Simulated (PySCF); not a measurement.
C₂H₈OTi, multiplicity 1. Atoms are numbered in the order given.

```xyz
12

Ti     0.1116    -1.4405     0.0000
O     -0.3854     0.2123     0.0000
C     -0.6682     1.5952     0.0000
C      0.6104     2.4192     0.0000
H     -1.2882     1.8175    -0.8965
H     -1.2882     1.8175     0.8965
H      1.2192     2.1977    -0.8989
H      0.3662     3.5004     0.0000
H      1.2192     2.1977     0.8989
H      1.0404    -1.6292     1.4333
H     -1.3354    -2.3656     0.0000
H      1.0404    -1.6292    -1.4333
```
Charge 0, spin multiplicity 1.

Geometry: PBE-D3(BJ)/def2-SVP. The multiplicity is an assumed one; no other spin state was optimised. The structure was generated by enumeration; whether it is a known compound was not checked. Other conformers were not sampled.

All values below come from ωB97X/def2-TZVP (PySCF).

ESP charges are fitted to the potential on shells at 1.4 to 2.0 van der Waals radii. Atomic charges (e):

```json
[
 {"atom": "Ti1", "Löwdin": "0.33", "Mulliken": "0.80", "IAO": "1.26", "ESP fit": "0.96", "meta-Löwdin": "1.12"},
 {"atom": "O2", "Löwdin": "0.02", "Mulliken": "-0.55", "IAO": "-0.50", "ESP fit": "-0.48", "meta-Löwdin": "-0.51"},
 {"atom": "C3", "Löwdin": "-0.34", "Mulliken": "-0.01", "IAO": "-0.02", "ESP fit": "0.26", "meta-Löwdin": "0.04"},
 {"atom": "C4", "Löwdin": "-0.31", "Mulliken": "-0.35", "IAO": "-0.41", "ESP fit": "-0.40", "meta-Löwdin": "-0.33"},
 {"atom": "H5", "Löwdin": "0.13", "Mulliken": "0.11", "IAO": "0.14", "ESP fit": "0.04", "meta-Löwdin": "0.11"},
 {"atom": "H6", "Löwdin": "0.13", "Mulliken": "0.11", "IAO": "0.14", "ESP fit": "0.04", "meta-Löwdin": "0.11"},
 {"atom": "H7", "Löwdin": "0.13", "Mulliken": "0.13", "IAO": "0.15", "ESP fit": "0.13", "meta-Löwdin": "0.12"},
 {"atom": "H8", "Löwdin": "0.13", "Mulliken": "0.12", "IAO": "0.15", "ESP fit": "0.11", "meta-Löwdin": "0.12"},
 {"atom": "H9", "Löwdin": "0.13", "Mulliken": "0.13", "IAO": "0.15", "ESP fit": "0.13", "meta-Löwdin": "0.12"},
 {"atom": "H10", "Löwdin": "-0.12", "Mulliken": "-0.17", "IAO": "-0.35", "ESP fit": "-0.26", "meta-Löwdin": "-0.30"},
 {"atom": "H11", "Löwdin": "-0.12", "Mulliken": "-0.16", "IAO": "-0.35", "ESP fit": "-0.27", "meta-Löwdin": "-0.30"},
 {"atom": "H12", "Löwdin": "-0.12", "Mulliken": "-0.17", "IAO": "-0.35", "ESP fit": "-0.26", "meta-Löwdin": "-0.30"}
]
```
